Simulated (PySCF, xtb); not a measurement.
CH4ClFOSi, SMILES CO[SiH](F)Cl.

GFN2-xTB (xtb) at its own geometry gives an orbital gap of 7.21 eV and a dipole moment of 3.17 D.

The structure is a stationary point at B3LYP-D3(BJ)/def2-SVP. This is a generated structure with no PubChem entry under its InChIKey; it may be hypothetical. Other conformers were not sampled.

Problem. What does PySCF with PBE/def2-TZVP give? (An estimate is asked for; the answer gives what the named calculation found.)

Solution. gap 7.17 eV (levels -7.37 and -0.20 eV), dipole 2.16 D.
